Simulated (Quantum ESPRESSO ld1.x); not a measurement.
Species: Pa33+. Configuration: [Kr] 4d10 4f12.

Method: scalar-relativistic Kohn-Sham, LDA (Slater exchange, VWN5 correlation), spin-polarised, spherical densities, point nucleus; open shells are filled with parallel spins first; computed with ld1.x of Quantum ESPRESSO 7.5.

Energy parts (hartree):
total: -26657.382
kinetic: 31316.791
electron-nucleus: -65155.516
Hartree: 7589.162
exchange-correlation: -407.819

Orbitals (lengths in bohr, moments of r in powers of bohr; r(90%) holds 90 % of the orbital's charge):
[
 {"orbital": "1s up", "occ.": "1", "eigenvalue (hartree)": "-4190.90", "r(90%)": "0.0256"},
 {"orbital": "1s down", "occ.": "1", "eigenvalue (hartree)": "-4190.90", "r(90%)": "0.0256"},
 {"orbital": "2s up", "occ.": "1", "eigenvalue (hartree)": "-811.777", "r(90%)": "0.0909"},
 {"orbital": "2s down", "occ.": "1", "eigenvalue (hartree)": "-811.771", "r(90%)": "0.0909"},
 {"orbital": "2p up", "occ.": "3", "eigenvalue (hartree)": "-683.249", "r(90%)": "0.0885"},
 {"orbital": "2p down", "occ.": "3", "eigenvalue (hartree)": "-683.244", "r(90%)": "0.0885"},
 {"orbital": "3s up", "occ.": "1", "eigenvalue (hartree)": "-232.272", "r(90%)": "0.220"},
 {"orbital": "3s down", "occ.": "1", "eigenvalue (hartree)": "-232.179", "r(90%)": "0.220"},
 {"orbital": "3p up", "occ.": "3", "eigenvalue (hartree)": "-196.468", "r(90%)": "0.230"},
 {"orbital": "3p down", "occ.": "3", "eigenvalue (hartree)": "-196.371", "r(90%)": "0.230"},
 {"orbital": "3d up", "occ.": "5", "eigenvalue (hartree)": "-165.075", "r(90%)": "0.216"},
 {"orbital": "3d down", "occ.": "5", "eigenvalue (hartree)": "-164.998", "r(90%)": "0.216"},
 {"orbital": "4s up", "occ.": "1", "eigenvalue (hartree)": "-85.2663", "r(90%)": "0.458"},
 {"orbital": "4s down", "occ.": "1", "eigenvalue (hartree)": "-85.1328", "r(90%)": "0.458"},
 {"orbital": "4p up", "occ.": "3", "eigenvalue (hartree)": "-73.2945", "r(90%)": "0.493"},
 {"orbital": "4p down", "occ.": "3", "eigenvalue (hartree)": "-73.1694", "r(90%)": "0.493"},
 {"orbital": "4d up", "occ.": "5", "eigenvalue (hartree)": "-61.2319", "r(90%)": "0.516"},
 {"orbital": "4d down", "occ.": "5", "eigenvalue (hartree)": "-61.1092", "r(90%)": "0.516"},
 {"orbital": "4f up", "occ.": "7", "eigenvalue (hartree)": "-48.6136", "r(90%)": "0.514"},
 {"orbital": "4f down", "occ.": "5", "eigenvalue (hartree)": "-48.4763", "r(90%)": "0.515"}
]

The highest occupied level is 4f down at -1319.1 eV. The density falls to 0.001 e/bohr^3 at r = 1.10 bohr. For comparison, the ionisation energy in NIST's Atomic Spectra Database is 1300 eV (theoretical). In exact Kohn-Sham theory the highest level is minus the ionisation energy, but local and semilocal functionals leave it too shallow, through self-interaction and a potential that decays too fast; potentials with the right tail come closer. Spin moment in Bohr magnetons: 2.

Beside tabulated values, note that scalar-relativistic runs lack spin-orbit coupling.

Run time: the run behind this took 0.83 s on one thread (processor not recorded).
